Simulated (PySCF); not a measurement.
# Computed properties of C3H4O3, SMILES C(=O)C1OCO1

C3H4O3, SMILES O=CC1OCO1. The structure is a stationary point at r2SCAN-D4/def2-SVP. One conformer was computed; it need not be the lowest. All values are computed for the isolated molecule unless a solvent is named; none is compared with measurement here.

**Structure.** The optimised structure has Cs symmetry. All 24 harmonic modes at r2SCAN-D4/def2-SVP (PySCF) are real, so it is a minimum. With heavy atoms numbered as in [O:1]=[CH:2][CH:3]1[O:4][CH2:5][O:6]1, the shortest bond between them is O1–C2 at 1.202 Å and the longest C2–C3 at 1.527 Å.

**Vibrations.** The strongest infrared lines (harmonic, unscaled, degenerate partners summed) lie at 1106 cm⁻¹ (159 km/mol, C 57 %, O 28 %, H 15 %), 2984 cm⁻¹ (145 km/mol, H 95 %), 1853 cm⁻¹ (136 km/mol, C 60 %, O 38 %). The softest mode is at 51 cm⁻¹ and the zero-point energy is 44.9 kcal/mol.

**Electronic structure.** M06-2X/def2-TZVP (PySCF) places the frontier levels at -9.01 and -0.60 eV, a gap of 8.41 eV, and gives a dipole moment of 2.71 D and a mean polarisability of 42.6 bohr³. PBE/def2-TZVP (PySCF) at the same geometry gives -5.90 and -2.92 eV, so its gap is 5.43 eV narrower. An orbital gap is neither the optical nor the fundamental gap.

**Excitations.** TDA-ωB97X/def2-SVPD (PySCF) has S1 at 3.95 eV (314 nm, f = 0.000, dark); the most intense of the 10 singlets computed lies at 8.51 eV (f = 0.07). T1 (TDA) is at 3.35 eV, 0.60 eV under S1. TDA-PBE/def2-SVPD (PySCF) puts S1 at 3.20 eV. No vertical singlet excitation falls in the visible range (under 3.1 eV).

**NMR.** GIAO shifts at KT2/pcSseg-1 (PySCF) (non-relativistic, atoms alike by connectivity averaged): ¹³C from 116.1 to 186.2 ppm against TMS; ¹H from 5.9 to 10.1 ppm against TMS.

**Solvation.** SMD-ωB97X/def2-SVP (PySCF) gives -6.3 kcal/mol in water, -6.5 kcal/mol in acetone, -5.8 kcal/mol in 2-propanol (1 M in both phases, gas-phase geometry); of these solvents acetone holds the molecule best.
